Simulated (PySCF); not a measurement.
F$_{2}$La, charge +1, triplet, geometry from GFN2-xTB of the parent state (such geometries of metal compounds can be far from the true shape) (the multiplicity is a formal guess) (core potentials on La); PBE/def2-SVP in PySCF.

PySCF was given this input:
```python
from pyscf import gto, scf, dft

mol = gto.Mole()
mol.atom = '''
    La    0.351199    0.238831    0.074804
    F    -1.586339    0.283622   -1.330704
    F    -0.637918   -1.796216    0.856946
'''
mol.basis = 'def2-svp'
mol.ecp = {'La': 'def2-svp'}
mol.charge = 1
mol.spin = 2
mol.verbose = 4
mol.build()

mf = dft.ROKS(mol)
mf.xc = 'pbe'
mf.kernel()
```

Task: Predict the main parts of the log of this PySCF run.

Result: 
```
PySCF version 2.14.0

[INPUT] verbose = 4
[INPUT] num. atoms = 3
[INPUT] num. electrons = 28
[INPUT] charge = 1
[INPUT] spin (= nelec alpha-beta = 2S) = 2
[INPUT] symmetry False subgroup None
[INPUT] Mole.unit = angstrom
[INPUT] Symbol           X                Y                Z      unit          X                Y                Z       unit  Magmom
[...]
nuclear repulsion = 57.3125821932715
number of shells = 24
number of NR pGTOs = 105
number of NR cGTOs = 60
basis = def2-svp
ecp = {'La': 'def2-svp'}

******** <class 'pyscf.dft.roks.ROKS'> ********
method = ROKS
initial guess = minao
damping factor = 0
level_shift factor = 0
DIIS = <class 'pyscf.scf.diis.CDIIS'>
diis_start_cycle = 1
diis_space = 8
diis_damp = 0
SCF conv_tol = 1e-09
SCF conv_tol_grad = None
SCF max_cycles = 50
direct_scf = True
direct_scf_tol = 1e-13
num. doubly occ = 13  num. singly occ = 2
XC library pyscf.dft.libxc version 7.1.2
    S. Lehtola, C. Steigemann, M. J. T. Oliveira, and M. A. L. Marques,  SoftwareX 7, 1–5 (2018)
XC functionals = pbe
    J. P. Perdew, K. Burke, and M. Ernzerhof,  Phys. Rev. Lett. 77, 3865 (1996)
    J. P. Perdew, K. Burke, and M. Ernzerhof,  Phys. Rev. Lett. 78, 1396 (1997)
    J. P. Perdew, K. Burke, and M. Ernzerhof,  Phys. Rev. Lett. 77, 3865 (1996)
    J. P. Perdew, K. Burke, and M. Ernzerhof,  Phys. Rev. Lett. 78, 1396 (1997)
radial grids:
    Treutler-Ahlrichs [JCP 102, 346 (1995); DOI:10.1063/1.469408] (M4) radial grids

becke partition: Becke, JCP 88, 2547 (1988); DOI:10.1063/1.454033
pruning grids: <function nwchem_prune>
grids dens level: 3
symmetrized grids: False
atomic radii adjust function: <function treutler_atomic_radii_adjust>
small_rho_cutoff = 0
Set gradient conv threshold to 3.16228e-05
tot grids = 53232
init E= -227.697207702879
[...]
cycle= 1 E= -230.581278365866  delta_E= -2.88  |g|= 0.424  |ddm|= 7.26
[...]
cycle= 2 E= -230.589691652728  delta_E= -0.00841  |g|= 0.367  |ddm|= 2.33
[...]
cycle= 3 E= -230.48002805405  delta_E= 0.11  |g|= 0.708  |ddm|= 1.36
[...]
cycle= 4 E= -230.618804774145  delta_E= -0.139  |g|= 0.293  |ddm|= 0.696
[...]
cycle= 5 E= -230.529970969681  delta_E= 0.0888  |g|= 0.551  |ddm|= 0.969
[...]
cycle= 6 E= -230.611900836188  delta_E= -0.0819  |g|= 0.293  |ddm|= 0.278
[...]
cycle= 7 E= -230.503926658891  delta_E= 0.108  |g|= 0.604  |ddm|= 0.384
[...]
cycle= 8 E= -230.644475327059  delta_E= -0.141  |g|= 0.0848  |ddm|= 0.954
[...]
cycle= 9 E= -230.640760712976  delta_E= 0.00371  |g|= 0.122  |ddm|= 0.397
[...]
[...]
[...]
cycle= 21 E= -230.620822947621  delta_E= 0.0206  |g|= 0.248  |ddm|= 0.928
[...]
cycle= 22 E= -230.555972489302  delta_E= 0.0649  |g|= 0.49  |ddm|= 0.255
[...]
cycle= 23 E= -230.591449132064  delta_E= -0.0355  |g|= 0.379  |ddm|= 0.152
[...]
cycle= 24 E= -230.599401823546  delta_E= -0.00795  |g|= 0.359  |ddm|= 0.703
[...]
cycle= 25 E= -230.552986879841  delta_E= 0.0464  |g|= 0.501  |ddm|= 0.941
[...]
cycle= 26 E= -230.552403329308  delta_E= 0.000584  |g|= 0.501  |ddm|= 0.0482
[...]
cycle= 27 E= -230.618730009984  delta_E= -0.0663  |g|= 0.243  |ddm|= 0.694
[...]
cycle= 28 E= -230.628917872419  delta_E= -0.0102  |g|= 0.168  |ddm|= 0.0904
[...]
cycle= 29 E= -230.641512125416  delta_E= -0.0126  |g|= 0.103  |ddm|= 0.955
[...]
cycle= 30 E= -230.64265819338  delta_E= -0.00115  |g|= 0.101  |ddm|= 0.33
[...]
cycle= 31 E= -230.636787978439  delta_E= 0.00587  |g|= 0.0669  |ddm|= 1.06
[...]
cycle= 32 E= -230.640409502469  delta_E= -0.00362  |g|= 0.137  |ddm|= 1.05
[...]
cycle= 33 E= -230.638784243097  delta_E= 0.00163  |g|= 0.152  |ddm|= 0.137
[...]
cycle= 34 E= -230.642099485039  delta_E= -0.00332  |g|= 0.108  |ddm|= 0.226
[...]
cycle= 35 E= -230.64519156271  delta_E= -0.00309  |g|= 0.0629  |ddm|= 0.352
[...]
cycle= 36 E= -230.645494417328  delta_E= -0.000303  |g|= 0.0562  |ddm|= 0.065
[...]
cycle= 37 E= -230.645709646357  delta_E= -0.000215  |g|= 0.0494  |ddm|= 0.0473
[...]
cycle= 38 E= -230.645325993619  delta_E= 0.000384  |g|= 0.059  |ddm|= 0.0481
[...]
cycle= 39 E= -230.629124769752  delta_E= 0.0162  |g|= 0.197  |ddm|= 0.857
[...]
cycle= 40 E= -230.510122437116  delta_E= 0.119  |g|= 0.586  |ddm|= 0.883
[...]
cycle= 41 E= -230.565437317188  delta_E= -0.0553  |g|= 0.46  |ddm|= 0.833
[...]
cycle= 42 E= -230.50924009838  delta_E= 0.0562  |g|= 0.586  |ddm|= 0.491
[...]
cycle= 43 E= -230.634747624856  delta_E= -0.126  |g|= 0.122  |ddm|= 0.793
[...]
cycle= 44 E= -230.640882613857  delta_E= -0.00613  |g|= 0.114  |ddm|= 1.03
[...]
cycle= 45 E= -230.645676108435  delta_E= -0.00479  |g|= 0.0387  |ddm|= 0.366
[...]
cycle= 46 E= -230.511071975421  delta_E= 0.135  |g|= 0.585  |ddm|= 1.01
[...]
cycle= 47 E= -230.511561700962  delta_E= -0.00049  |g|= 0.584  |ddm|= 0.0462
[...]
cycle= 48 E= -230.589501664986  delta_E= -0.0779  |g|= 0.392  |ddm|= 0.533
[...]
cycle= 49 E= -230.531333698112  delta_E= 0.0582  |g|= 0.545  |ddm|= 0.294
[...]
cycle= 50 E= -230.561600053677  delta_E= -0.0303  |g|= 0.472  |ddm|= 0.227
SCF not converged.
SCF energy = -230.561600053677
```

The run did not converge; its last values are not results.
